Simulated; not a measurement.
Consider the redistribution: `C[SiH]([SiH3])[SeH]` + `B[SiH](O)[SiH3]` → `O[SiH]([SiH3])[SeH]` + `B[SiH](C)[SiH3]`.

Calculated with an electronic-structure code (gas phase, PBE0-D4/def2-TZVP geometries, no zero-point term in ΔE). CCSD(T)/CBS adds triple-zeta CCSD(T) − MP2 to the extrapolated MP2 energy (def2 sets, frozen cores). DFT in def2-TZVPP. For Se outer-core shells are correlated without core-valence functions, which leaves a few kJ/mol of doubt a bond. Scalar relativity is left out up to krypton. One conformer a species, not always the lowest.

```json
{"level": "PBE-D4", "ΔE (kJ/mol)": "-12.2", "difference from CCSD(T)/CBS": "-2.9"}
{"level": "PBE0-D4", "ΔE (kJ/mol)": "-10.5", "difference from CCSD(T)/CBS": "-1.2"}
{"level": "r2SCAN", "ΔE (kJ/mol)": "-11.5", "difference from CCSD(T)/CBS": "-2.2"}
{"level": "PBE0", "ΔE (kJ/mol)": "-10.4", "difference from CCSD(T)/CBS": "-1.1"}
{"level": "HF/def2-TZVPP", "ΔE (kJ/mol)": "-3.1", "difference from CCSD(T)/CBS": "6.2"}
{"level": "MP2/def2-TZVPP", "ΔE (kJ/mol)": "-10.1", "difference from CCSD(T)/CBS": "-0.8"}
{"level": "CCSD(T)/def2-TZVPP", "ΔE (kJ/mol)": "-9.6", "difference from CCSD(T)/CBS": "-0.3"}
{"level": "HF/def2-QZVPP", "ΔE (kJ/mol)": "-3.1", "difference from CCSD(T)/CBS": "6.2"}
{"level": "MP2/CBS(def2)", "ΔE (kJ/mol)": "-9.8", "difference from CCSD(T)/CBS": "-0.5"}
{"level": "CCSD/CBS(def2)", "ΔE (kJ/mol)": "-7.8", "difference from CCSD(T)/CBS": "1.5"}
{"level": "CCSD(T)/CBS", "ΔE (kJ/mol)": "-9.3", "difference from CCSD(T)/CBS": "0"}
```

Largest T1 diagnostic among the species: 0.014.

In def2-TZVPP, CCSD(T) changes the Hartree–Fock value by −6.5 kJ/mol (the triples alone add −1.5 kJ/mol) and MP2 changes it by −7.0 kJ/mol.

CCSD(T)/CBS has its own doubt, a few kJ/mol and more with outer-core shells, so smaller differences from it don't rank the levels.

Wall times of runs on species here (10 to 13 atoms): PBE-D4/def2-TZVPP single point (4 runs), 2.7 to 3.2 s each; PBE0-D4/def2-TZVPP single point (4 runs), 3.3 to 4.9 s each; MP2/def2-QZVPP single point (4 runs), 25 to 36 s each; PBE0-D4/def2-TZVP relaxation (4 runs), 26 to 45 s each; PBE0-D4/def2-TZVP vibrational analysis (2 runs), 2.6 to 2.7 min each; CCSD(T)/def2-TZVPP single point (4 runs), 1.9 to 8.5 min each. They ran on 2 to 4 threads of Arm Neoverse V1 or Arm Neoverse V2. The hosts were shared with other jobs. The program was a development build.
